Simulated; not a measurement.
A set of 12 reactions (ligand exchange), with CCSD(T)/CBS values in kJ/mol:

```tsv
reaction	ΔE
`B[SiH2][SiH2][SiH3]` + `C=C=C(N)F` → `C=C=C(F)N[SiH3]` + `B[SiH2][SiH3]`	-41.7
`O[SiH](F)S` + CH₃SH → `CS[SiH](F)S` + H₂O	44.5
`C=N[SiH2]C` + H–F → `C=N[SiH2]F` + CH₄	-147.0
`N#[C][AlH2]` + `N[Si]1(Cl)CO1` → `[AlH2][NH][Si]1(Cl)CO1` + `C#N`	-35.3
`C[SiH](Br)Br` + HCl → `C[SiH](Cl)Br` + HBr	-1.6
`[AlH2][SiH2]BC[SiH3]` + `O=C[TeH]` → `O=C[Te][SiH2][AlH2]` + `BC[SiH3]`	-93.6
`F[SiH](F)[CH2][GeH3]` + `CCN[SiH2]Cl` → `CC[N]([GeH3])[SiH2]Cl` + `C[SiH](F)F`	-19.0
`CCO[SiH2]Cl` + `C[SiH2]O` → `C[SiH2]O[SiH2]Cl` + `CCO`	-17.1
`[SiH3][BH][GeH2][Cl]` + `CN[SiH3]` → `CN([SiH3])B[SiH3]` + `[Cl][GeH3]`	-144.7
`OC(S)S[SiH3]` + `OB(S)S` → `[SiH3]OB(S)S` + `OC(S)S`	-30.2
`CC#CS[SiH3]` + `[SiH3]P` → `[SiH3]P[SiH3]` + `CC#CS`	30.9
`CNB(N)O` + NH₃ → `NB(N)O` + CH₃NH₂	6.9
```

Computed with an electronic-structure code on PBE0-D4/def2-TZVP structures; ΔE is electronic, products minus reactants. CCSD(T)/CBS adds triple-zeta CCSD(T) − MP2 to the extrapolated MP2 energy (def2 sets, frozen cores). This one scheme is used for every species. Functionals use def2-TZVPP. B3LYP here is the variant with VWN-RPA as its local correlation; programs differ in this. def2 core potentials past Kr. For Br, Ge, Te outer-core shells are correlated without core-valence functions, which leaves a few kJ/mol of doubt a bond. Scalar relativity is left out up to krypton. One conformer a species, not always the lowest. Close contacts that the SMILES don't draw, and that count in the energies: Al···Te 2.86 Å in `O=C[Te][SiH2][AlH2]`.

Problem. Give the mean, mean absolute and largest difference (level minus CCSD(T)/CBS, kJ/mol) for: PBE-D4, PBE0-D4, ωB97X-V, PBE, r2SCAN, B3LYP, HF/def2-TZVPP, MP2/def2-TZVPP, SCS-MP2/def2-TZVPP, CCSD(T)/def2-TZVPP, HF/def2-QZVPP, MP2/def2-QZVPP, SCS-MP2/def2-QZVPP, MP2/CBS(def2). (Best estimate.)

Solution. Computed: 
```tsv
level	mean	mean absolute	largest
PBE-D4	3.4	6.3	19.8
PBE0-D4	2.8	4.8	15.2
ωB97X-V	1.3	3.0	12.3
PBE	5.0	7.0	19.8
r2SCAN	1.5	3.9	-7.9
B3LYP	2.6	7.2	18.9
HF/def2-TZVPP	1.2	13.5	28.4
MP2/def2-TZVPP	-1.8	3.2	-8.9
SCS-MP2/def2-TZVPP	-1.5	4.2	-10.4
CCSD(T)/def2-TZVPP	0.5	2.3	9.3
HF/def2-QZVPP	0.6	14.0	29.4
MP2/def2-QZVPP	-2.3	3.4	-11.6
SCS-MP2/def2-QZVPP	-1.9	3.8	-10.6
MP2/CBS(def2)	-2.3	3.9	-15.6
```

The largest T1 diagnostic in the set is 0.016, for `O=C[TeH]` (customary mark 0.02).

CCSD(T)/CBS is a level of theory with its own doubt, and the functionals carry their triple-zeta basis error, so these figures describe this set and don't rank the functionals.

Wall times of runs on species here (2 to 16 atoms): PBE-D4/def2-TZVPP single point (48 runs), 0.2 to 13 s each on 2 to 4 threads, plus one NVIDIA H100 GPU for one of the runs; CCSD(T)/def2-QZVPP single point (12 runs), 0.75 to 38 s each on 2 to 4 threads, plus one NVIDIA H100 GPU for 3 of the runs; PBE0-D4/def2-TZVP relaxation (48 runs), 0.65 s to 8.1 min each on 2 to 4 threads, plus one NVIDIA H100 GPU for 3 of the runs; PBE0-D4/def2-TZVP vibrational analysis (37 runs), 0.8 s to 6.1 min each on 2 to 4 threads, plus one NVIDIA H100 GPU for one of the runs. They ran on various AMD EPYC, Arm Neoverse and Intel Xeon processors (where recorded). Some hosts and some GPUs were shared, so the times are rough. The program was a development build.
